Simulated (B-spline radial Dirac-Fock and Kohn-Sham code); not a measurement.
## Electron momentum distribution of Ra⁴⁸⁺: Compton profiles

System: Ra⁴⁸⁺, [Kr] 4d4.

Input file task.json (cfg lists n, l and occupation; rrms is the nuclear radius in fm):

```json
{"items": [{
  "Z": 88,
  "q": 48,
  "cfg": [[1, 0, 2], [2, 0, 2], [2, 1, 6], [3, 0, 2], [3, 1, 6], [3, 2, 10], [4, 0, 2], [4, 1, 6], [4, 2, 4]],
  "A": 226,
  "rrms": 5.7211,
  "do": ["scatter"],
  "s": [0.0, 0.05, 0.1, 0.15, 0.2, 0.25, 0.3, 0.35, 0.4, 0.45, 0.5, 0.6, 0.7, 0.8, 0.9, 1.0, 1.1, 1.2, 1.4, 1.6, 1.8, 2.0, 2.5, 3.0, 3.5, 4.0, 5.0, 6.0],
  "pz": [0, 0.1, 0.14, 0.19, 0.27, 0.37, 0.52, 0.73, 1.0, 1.4, 2.0, 2.7, 3.8, 5.3, 7.3, 10.0, 14.0, 20.0, 27.0, 38.0, 53.0],
  "hv_scatter": [2000, 5000, 10000, 17479.3, 20000, 50000, 200000, 500000]
}]}
```

Launch: `python xray_run.py task.json out`

The computed values come from a B-spline atomic structure program: the impulse approximation on configuration-average Dirac-Fock orbitals. pz is in atomic units of momentum; subshell profiles are per electron, for a selection of subshells; open shells are spread over both j values by their weights.

```
  pz  J total   J 3p3/2   J 3d5/2   J 4p3/2   J 4d5/2
   0    1.627    0.0391    0.0260    0.0726    0.0539
0.52    1.623    0.0391    0.0260    0.0726    0.0539
0.73    1.618    0.0391    0.0260    0.0726    0.0539
   1    1.611    0.0391    0.0260    0.0725    0.0539
 1.4    1.594    0.0391    0.0260    0.0722    0.0539
   2    1.559    0.0391    0.0260    0.0711    0.0539
 2.7    1.503    0.0389    0.0260    0.0682    0.0537
 3.8    1.384    0.0384    0.0260    0.0593    0.0524
 5.3    1.183    0.0366    0.0259    0.0407    0.0473
 7.3   0.9221    0.0321    0.0255    0.0182    0.0335
  10   0.6749    0.0232    0.0238   0.00759    0.0141
  14   0.4603    0.0106    0.0188   0.00659   0.00371
  20   0.2590   0.00264    0.0100   0.00197   0.00303
  27   0.1391   0.00175   0.00382  0.000534   0.00160
  38  0.06112   0.00134  0.000743  0.000446  0.000345
  53  0.02494  0.000501  9.29e-05  0.000179  4.31e-05
```

J(0) = 1.627. The 4p3/2 subshell gives the largest part, 18 %.

Mean momentum ⟨p⟩ by subshell (a.u.): 1s1/2 102, 2s1/2 36.5, 2p1/2 47.5, 2p3/2 39.3, 3s1/2 18.5, 3p1/2 22.0, 3p3/2 19.6, 3d3/2 23.4, 3d5/2 22.7, 4s1/2 11.1, 4p1/2 12.5, 4p3/2 11.6, 4d3/2 13.1, 4d5/2 12.8.
